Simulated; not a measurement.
Computed with SC-NEVPT2@CASSCF(6e,6o)/cc-pVTZ // B3LYP-D3(BJ)/def2-TZVP run with an electronic-structure code.

Input:
```yaml
crystal:
  periodic: [false, false, false]
  atoms:
    - { symbol: C, position_ang: [1.524283, 0.178716, -0.075375] }
    - { symbol: N, position_ang: [0.167326, 0.019219, 0.035819] }
    - { symbol: Si, position_ang: [-1.616166, -0.189537, 0.183056] }
    - { symbol: H, position_ang: [1.755866, 1.113426, -0.615144] }
    - { symbol: H, position_ang: [1.964118, -0.66846, -0.629898] }
    - { symbol: H, position_ang: [1.986625, 0.224454, 0.926032] }
    - { symbol: H, position_ang: [-1.976985, 0.862236, 1.149105] }
    - { symbol: H, position_ang: [-2.07394, 0.032589, -1.199233] }
    - { symbol: H, position_ang: [-1.731125, -1.572641, 0.676453] }
basis:
  gaussian: { orbitals: cc-pVTZ }
correlation:
  method: sc_nevpt2
  active_space: { window: { electrons: 6, orbitals: 6 } }
total_charge: 1
magnetization:
  spin_polarized: false
  initial_magnetization: 2
```

Output:

```
WARN dft: RAYON_NUM_THREADS=2 ignored (pool sized by the plan → 2); use --threads N
Functional definition: HF
1003 factors; integrals over basis functions are off by at most 1.1e-3 eV
mean field evaluation 1: about -10453.8385 eV, gradient 4.0e1 eV
mean field evaluation 2: about -10453.8476 eV, gradient 4.0e1 eV
mean field evaluation 4: about -10461.4759 eV, gradient 6.3e0 eV
mean field evaluation 8: about -10462.0385 eV, gradient 2.7e-1 eV
mean field evaluation 16: about -10455.7051 eV, gradient 1.3e1 eV
mean field evaluation 32: about -10462.0276 eV, gradient 2.6e-1 eV
mean field -10462.03927539 eV, -384.4728519457 hartree, gradient 4.0e-6 eV, S^2 2.000000; 2 other end points of the search recorded, 0 dependent functions left out
reference -10462.03927539 eV, -384.4728519457 hartree; 17, 15 occupied and 161, 163 virtual orbitals, 1003 factors
state -10463.10741525 eV, -384.5121053616 hartree
state -10463.10741525 eV, -384.5121053616 hartree; corrected -10473.75726468 eV, -384.9034801092 hartree
Total energy: -10473.75726468 eV, -384.9034801092 hartree
```
